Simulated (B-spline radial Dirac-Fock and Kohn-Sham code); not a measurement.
## X-ray lines that fill the K vacancy in Es⁶⁺

System: Es⁶⁺ in the configuration [Rn] 5f7.

The computed values come from a radial atomic solver: a relativistic independent-particle model: LDA orbitals of the hole state, radiative multipoles to third order, Auger rates from the Coulomb interaction with a continuum orbital, Dirac-Fock energies.

```
 line  multipole  energy (eV)  rate (s⁻¹)  share (%)
 K-L1         M1     111598.7    3.73e+14      0.202
  Kα2         E1     112526.9    5.61e+16       30.4
  Kα1         E1     118008.0    8.66e+16       46.8
 K-M1         M1     131400.7    1.21e+14     0.0652
  Kβ3         E1     131822.8    9.98e+15       5.40
  Kβ1         E1     133120.0    2.00e+16       10.8
Kβ5''         E2     133770.5    4.15e+14      0.224
 Kβ5'         E2     134018.8    4.52e+14      0.244
 K-N1         M1     136501.1    3.63e+13     0.0196
Kβ2''         E1     136696.4    2.55e+15       1.38
 Kβ2'         E1     137050.0    5.39e+15       2.91
 K-N4         E2     137356.9    1.29e+14     0.0697
 K-N5         E2     137420.1    1.41e+14     0.0764
 K-O2         E1     138034.8    6.64e+14      0.359
 K-O3         E1     138124.9    1.41e+15      0.760
 K-O4         E2     138248.3    3.05e+13     0.0165
 K-O5         E2     138262.1    3.32e+13     0.0179
 K-P2         E1     138372.2    1.40e+14     0.0758
 K-P3         E1     138391.1    2.89e+14      0.156
```

The listed lines hold 100.0 % of the radiative rate. The radiative width is 122 eV in the length form and 125 eV in the velocity form; the two differ because the transition energies are not eigenvalue differences of the potential that gave the orbitals. Kα2/Kα1 is 0.648 and Kβ/Kα is 0.293.
